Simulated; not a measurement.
Q: Charge is removed step by step from the 7s down level of neutral meitnerium, starting from [Rn] 5f14 6d7 7s(up 1, down 1). Level of theory: scalar-relativistic Kohn-Sham, r2SCAN, spin-polarised, spherical densities, finite nucleus; open shells are filled with parallel spins first (spin-orbit coupling, left out, can overturn this in heavy ions); meta-GGA in the generalised Kohn-Sham scheme; Fermi nuclear charge, rms radius 6.02 fm (estimated from 0.836 A^(1/3) + 0.57 fm) (a radial shooting solver on a logarithmic mesh with Libxc functionals). At the starting occupation the eigenvalue is -7.504 eV. Estimate the energy to remove one whole electron from this level, the eigenvalue at the end, and how far E(n) bends from a straight line.

A: Delta-SCF 10.627 eV; final eigenvalue -13.828 eV; the deviation from the straight line is -0.795 eV at 0.5 electron removed, the largest on the grid computed. Slater's transition state (half an electron removed) gives 10.624 eV. Integrating minus the eigenvalue over the occupation (Janak's theorem) gives 10.635 eV. In this scalar-relativistic scheme the density is built from large components alone, so the theorem holds only approximately. The mean slope of the eigenvalue, de/dn, is 6.32 eV per electron.

Cost: 9 timed runs behind this took 0.41 to 0.44 s of wall time each (median 0.42 s), on one thread (processor not recorded).
